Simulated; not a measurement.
`CCCC(=O)CC` + `NCS` → `CCNCS` + `CCCC=O`  (substitution at a C–C bond)

Computed with an electronic-structure code on PBE0-D4/def2-TZVP structures; ΔE is electronic, products minus reactants. CCSD(T)/CBS adds triple-zeta CCSD(T) − MP2 to the extrapolated MP2 energy (def2 sets, frozen cores). Functionals use def2-TZVPP. One conformer a species, not always the lowest.

`CCCC(=O)CC`:

Z-matrix (Å, degrees):
```
C
C 1 1.520
H 1 1.094 2 111.1
H 1 1.092 2 111.0 3 120.4
H 1 1.092 2 111.2 3 -119.8
C 2 1.518 1 112.9 3 -59.4
H 2 1.093 1 109.6 3 179.4
H 2 1.094 1 109.8 3 62.2
C 6 1.514 2 114.1 1 -70.8
H 6 1.097 2 111.4 1 53.1
H 6 1.098 2 110.5 1 169.7
O 9 1.207 6 121.7 2 -16.9
C 9 1.511 6 117.1 2 163.3
C 13 1.524 9 114.5 6 50.6
H 13 1.091 9 107.2 6 174.5
H 13 1.097 9 106.9 6 -70.7
H 14 1.092 13 110.4 9 178.0
H 14 1.092 13 112.0 9 -62.2
H 14 1.093 13 111.1 9 58.6
```

`NCS`:

```xyz
8

N    -0.701   -0.615    0.653
C     0.191    0.425    0.196
S     1.655   -0.229   -0.644
H    -1.469   -0.215    1.180
H    -1.094   -1.125   -0.129
H     0.584    0.956    1.065
H    -0.257    1.175   -0.468
H     1.092   -0.373   -1.854
```

`CCNCS`:

```xyz
14

C     1.595   -0.897   -0.044
C     1.017    0.500    0.141
N    -0.319    0.718   -0.385
C    -1.350   -0.060    0.247
S    -2.982    0.314   -0.428
H     2.614   -0.948    0.349
H     1.632   -1.167   -1.104
H     1.005   -1.655    0.476
H     1.675    1.234   -0.334
H     0.998    0.753    1.207
H    -0.348    0.578   -1.388
H    -1.265   -1.151    0.123
H    -1.336    0.145    1.321
H    -2.935    1.634   -0.181
```

`CCCC=O`:

Cartesian coordinates in Å:
```
C -0.011 0.797 -1.357
C 0.350 -0.506 -0.662
C 0.472 -0.361 0.844
C -0.825 -0.182 1.573
O -1.914 -0.243 1.072
H -0.077 0.659 -2.439
H 0.743 1.566 -1.167
H -0.975 1.173 -1.010
H 1.296 -0.886 -1.057
H -0.410 -1.262 -0.882
H 1.123 0.480 1.120
H 0.950 -1.241 1.298
H -0.721 0.004 2.666
```

Question: Is it downhill or uphill in electronic energy at CCSD(T)/CBS, and by how much? (Best estimate.)

Answer: Computed: Uphill: ΔE = +10.2 kcal/mol.

Question: What do these levels give: PBE-D4, r2SCAN-D4, PBE0-D4, r2SCAN, HF/def2-TZVPP, MP2/CBS(def2)? (Best estimate.)

Answer: Computed: PBE-D4 9.5, r2SCAN-D4 10.2, PBE0-D4 9.9, r2SCAN 10.1, HF/def2-TZVPP 9.0, MP2/CBS(def2) 10.5 kcal/mol.

Largest T1 diagnostic among the species: 0.012.

Wall times of runs on species here (8 to 19 atoms): PBE-D4/def2-TZVPP single point (4 runs), 1.6 to 3.4 s each on 2 to 4 threads, plus one NVIDIA H100 GPU for one of the runs; r2SCAN-D4/def2-TZVPP single point (4 runs), 3.2 to 7 s each on 2 to 4 threads, plus one NVIDIA H100 GPU for one of the runs; PBE0-D4/def2-TZVP relaxation (4 runs), 15 to 35 s each on 2 to 4 threads, plus one NVIDIA H100 GPU for one of the runs; CCSD(T)/def2-TZVPP single point (4 runs), 23 s to 5.8 min each on 2 to 4 threads, plus one NVIDIA H100 GPU for one of the runs. They ran on various AMD EPYC, Arm Neoverse and Intel Xeon processors. The hosts and some GPUs were shared with other jobs. The program was a development build.
